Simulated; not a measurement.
Starting geometry of a relaxation: Ge2H9Si2 (charge +1), drawn as [SiH3][GeH2][SiH+][GeH3].

```xyz
13

Si    -0.9013    -1.2879     0.2829
Ge     1.2163    -0.9462    -0.5778
Si     2.0668     1.0109     0.3121
Ge    -2.5245     0.3321    -0.0107
H     -1.2028    -2.5093     1.0438
H      1.1302    -0.8144    -2.1197
H      2.1336    -2.1378    -0.2025
H      1.1703     2.1260    -0.0272
H      3.4042     1.2628    -0.2444
H      2.1552     0.8823     1.7742
H     -2.7737     0.5402    -1.5263
H     -2.0360     1.6616     0.6192
H     -3.8381    -0.1203     0.6766
```
Charge +1, spin multiplicity 1.

Q: Does this structure survive relaxation with PBE0/def2-TZVP, restricted, and what comes out?

A: After 43 energy evaluations the energy has fallen by 0.297 eV and the intended bonds are there. The end point (C1): minimum.

Final geometry:
```xyz
13

Si    -0.8466    -0.8653     0.4245
Ge     1.2395    -0.9298    -0.6739
Si     2.4092     0.9501     0.3204
Ge    -2.8918     0.2585    -0.1476
H     -0.8632    -1.4806     1.7795
H      0.9643    -0.7485    -2.1681
H      1.8726    -2.2771    -0.3154
H      1.6183     2.1684     0.0347
H      3.7206     0.9472    -0.3661
H      2.5162     0.6855     1.7723
H     -2.6987     0.9198    -1.5082
H     -3.1175     1.2454     1.0003
H     -3.9227    -0.8736    -0.1522
```

Another start of this set ends 0.83 eV lower at this level (bonds 1 Ge–Ge, 5 Ge–H, 1 Ge–Si, 5 H–Si, 1 Si–Si; C1). Bonds are judged by distance (1.2 times the sum of covalent radii, 1.32 for bridging hydrogen, 1.5 where pieces are held stiffly; atoms across a flat four-ring of two O, N, S or halogen bridges, and doubly bridged s-block atoms, are not joined).
